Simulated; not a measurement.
Born–Oppenheimer molecular dynamics of BClFH$_{4}$N (8 atoms, charge 0, multiplicity 1). It starts at the highest image of a converged band, a first-order saddle point between two minima.

Computed with RHF/def2-SVP.

```json
{
  "ensemble": "NVE (velocity Verlet)",
  "time step": "0.5 fs",
  "steps asked": "200",
  "starting velocities drawn for": "100 K",
  "seed": "11698"
}
```

Frames 0.5 fs apart, positions in Å, forces in eV/Å.

Velocities at 5 fs (Å/ps):

```
B -0.09 1.12 2.81
Cl 0.35 0.11 0.08
H -5.58 -10.76 1.88
F -1.40 0.75 -2.25
N 0.84 -0.85 0.64
H 4.27 1.01 -7.65
H 8.66 -4.83 6.30
H -4.17 -3.55 0.14
```

```xyz
8
Properties=species:S:1:pos:R:3:forces:R:3 time_fs=5 energy_less_start_eV=0.043 T=45
B 0.049 -0.449 -0.153 0.00 0.21 -0.70
Cl -0.278 0.317 2.514 -0.01 -0.08 -0.09
H 1.065 0.111 -0.444 -0.41 0.10 0.08
F -1.114 -0.217 -0.739 0.91 -0.21 0.62
N 0.145 -1.704 0.662 -0.20 -0.24 0.37
H -0.599 -2.354 0.467 -0.07 -0.11 0.13
H 1.035 -2.186 0.722 -0.25 0.36 -0.19
H -0.051 -1.129 1.677 0.02 -0.02 -0.22
8
Properties=species:S:1:pos:R:3:forces:R:3 time_fs=5.5 energy_less_start_eV=0.048 T=39
B 0.049 -0.449 -0.152 -0.14 0.15 -0.70
Cl -0.277 0.317 2.514 -0.01 -0.08 -0.09
H 1.062 0.105 -0.443 -0.29 0.18 0.05
F -1.115 -0.216 -0.740 0.96 -0.23 0.65
N 0.145 -1.704 0.662 -0.03 -0.29 0.40
H -0.597 -2.353 0.463 -0.11 -0.15 0.13
H 1.039 -2.188 0.725 -0.41 0.45 -0.21
H -0.054 -1.130 1.677 0.03 -0.03 -0.23
8
Properties=species:S:1:pos:R:3:forces:R:3 time_fs=6 energy_less_start_eV=0.052 T=33
B 0.049 -0.448 -0.150 -0.29 0.07 -0.69
Cl -0.277 0.317 2.514 -0.01 -0.07 -0.10
H 1.058 0.101 -0.442 -0.16 0.27 0.01
F -1.115 -0.216 -0.741 1.00 -0.24 0.69
N 0.145 -1.704 0.663 0.07 -0.31 0.42
H -0.595 -2.353 0.460 -0.13 -0.18 0.13
H 1.042 -2.189 0.727 -0.52 0.51 -0.22
H -0.056 -1.132 1.676 0.04 -0.05 -0.23
8
Properties=species:S:1:pos:R:3:forces:R:3 time_fs=6.5 energy_less_start_eV=0.056 T=28
B 0.049 -0.448 -0.149 -0.44 0.00 -0.67
Cl -0.277 0.317 2.515 -0.02 -0.06 -0.11
H 1.054 0.096 -0.441 -0.02 0.36 -0.03
F -1.116 -0.216 -0.742 1.04 -0.25 0.71
N 0.146 -1.705 0.663 0.08 -0.30 0.42
H -0.594 -2.354 0.457 -0.13 -0.19 0.13
H 1.044 -2.189 0.729 -0.56 0.53 -0.23
H -0.058 -1.134 1.675 0.04 -0.07 -0.23
8
Properties=species:S:1:pos:R:3:forces:R:3 time_fs=7 energy_less_start_eV=0.058 T=25
B 0.049 -0.447 -0.149 -0.58 -0.07 -0.64
Cl -0.277 0.317 2.515 -0.02 -0.05 -0.11
H 1.049 0.093 -0.440 0.11 0.44 -0.06
F -1.116 -0.215 -0.743 1.06 -0.27 0.73
N 0.146 -1.706 0.664 0.02 -0.27 0.40
H -0.593 -2.355 0.454 -0.11 -0.19 0.14
H 1.044 -2.187 0.731 -0.52 0.50 -0.23
H -0.059 -1.136 1.673 0.05 -0.09 -0.23
8
Properties=species:S:1:pos:R:3:forces:R:3 time_fs=7.5 energy_less_start_eV=0.059 T=25
B 0.049 -0.446 -0.148 -0.69 -0.13 -0.61
Cl -0.277 0.317 2.515 -0.02 -0.04 -0.12
H 1.045 0.091 -0.439 0.23 0.50 -0.09
F -1.116 -0.215 -0.743 1.07 -0.28 0.75
N 0.147 -1.706 0.665 -0.13 -0.21 0.36
H -0.592 -2.356 0.452 -0.09 -0.17 0.15
H 1.043 -2.184 0.731 -0.42 0.44 -0.22
H -0.061 -1.139 1.671 0.06 -0.11 -0.22
8
Properties=species:S:1:pos:R:3:forces:R:3 time_fs=8 energy_less_start_eV=0.058 T=26
B 0.048 -0.446 -0.147 -0.77 -0.17 -0.58
Cl -0.277 0.317 2.515 -0.02 -0.03 -0.13
H 1.042 0.090 -0.438 0.32 0.55 -0.11
F -1.116 -0.215 -0.744 1.06 -0.28 0.76
N 0.147 -1.707 0.665 -0.34 -0.13 0.31
H -0.591 -2.358 0.450 -0.04 -0.14 0.17
H 1.042 -2.180 0.732 -0.26 0.34 -0.20
H -0.062 -1.141 1.668 0.06 -0.13 -0.21
8
Properties=species:S:1:pos:R:3:forces:R:3 time_fs=8.5 energy_less_start_eV=0.056 T=28
B 0.047 -0.445 -0.147 -0.82 -0.19 -0.56
Cl -0.276 0.317 2.515 -0.03 -0.02 -0.13
H 1.039 0.090 -0.438 0.37 0.57 -0.13
F -1.116 -0.215 -0.745 1.05 -0.29 0.76
N 0.147 -1.708 0.666 -0.60 -0.03 0.25
H -0.590 -2.360 0.448 0.00 -0.11 0.18
H 1.039 -2.176 0.731 -0.05 0.22 -0.18
H -0.064 -1.144 1.664 0.07 -0.15 -0.19
8
Properties=species:S:1:pos:R:3:forces:R:3 time_fs=9 energy_less_start_eV=0.054 T=31
B 0.046 -0.445 -0.146 -0.81 -0.18 -0.54
Cl -0.276 0.317 2.515 -0.03 0.00 -0.14
H 1.037 0.091 -0.437 0.39 0.56 -0.13
F -1.116 -0.215 -0.745 1.02 -0.30 0.75
N 0.148 -1.708 0.667 -0.87 0.07 0.17
H -0.590 -2.362 0.447 0.05 -0.08 0.19
H 1.037 -2.171 0.731 0.17 0.09 -0.15
H -0.065 -1.148 1.660 0.07 -0.17 -0.17
8
Properties=species:S:1:pos:R:3:forces:R:3 time_fs=9.5 energy_less_start_eV=0.051 T=35
B 0.045 -0.444 -0.146 -0.75 -0.14 -0.52
Cl -0.276 0.317 2.514 -0.03 0.02 -0.14
H 1.036 0.094 -0.438 0.36 0.53 -0.11
F -1.115 -0.215 -0.745 0.98 -0.30 0.74
N 0.148 -1.709 0.668 -1.12 0.17 0.10
H -0.589 -2.365 0.446 0.09 -0.05 0.20
H 1.034 -2.165 0.730 0.39 -0.03 -0.13
H -0.066 -1.151 1.656 0.08 -0.19 -0.14
8
Properties=species:S:1:pos:R:3:forces:R:3 time_fs=10 energy_less_start_eV=0.047 T=40
B 0.044 -0.444 -0.146 -0.65 -0.09 -0.50
Cl -0.276 0.317 2.514 -0.04 0.04 -0.15
H 1.036 0.099 -0.438 0.30 0.48 -0.09
F -1.115 -0.215 -0.746 0.93 -0.30 0.71
N 0.148 -1.710 0.668 -1.30 0.25 0.02
H -0.588 -2.367 0.446 0.12 -0.02 0.21
H 1.033 -2.160 0.728 0.56 -0.14 -0.11
H -0.067 -1.155 1.651 0.08 -0.21 -0.10
8
Properties=species:S:1:pos:R:3:forces:R:3 time_fs=10.5 energy_less_start_eV=0.042 T=46
B 0.043 -0.443 -0.146 -0.52 -0.01 -0.49
Cl -0.276 0.317 2.514 -0.04 0.06 -0.15
H 1.036 0.104 -0.439 0.20 0.40 -0.05
F -1.114 -0.215 -0.746 0.87 -0.30 0.69
N 0.147 -1.710 0.669 -1.40 0.30 -0.05
H -0.587 -2.370 0.446 0.14 -0.02 0.21
H 1.033 -2.155 0.727 0.66 -0.20 -0.09
H -0.068 -1.160 1.647 0.08 -0.22 -0.06
```

Of the whole run (100 fs, mean temperature of the second half 971 K): The conserved energy stayed within 0.059 meV per atom of its start (net change -0.034 meV per atom), so the integration is sound. The kinetic energy rose, since the run started high on the potential surface and went downhill. A run of 0.1 ps of so small a system gives no equilibrium averages. The orbitals stay closed-shell, which can raise the energy where a bond breaks towards radicals; this wasn't checked here.

Time of the run: 4 min on 1 thread of Arm Neoverse V1, with other jobs on the host, peak memory 0.13 GiB.
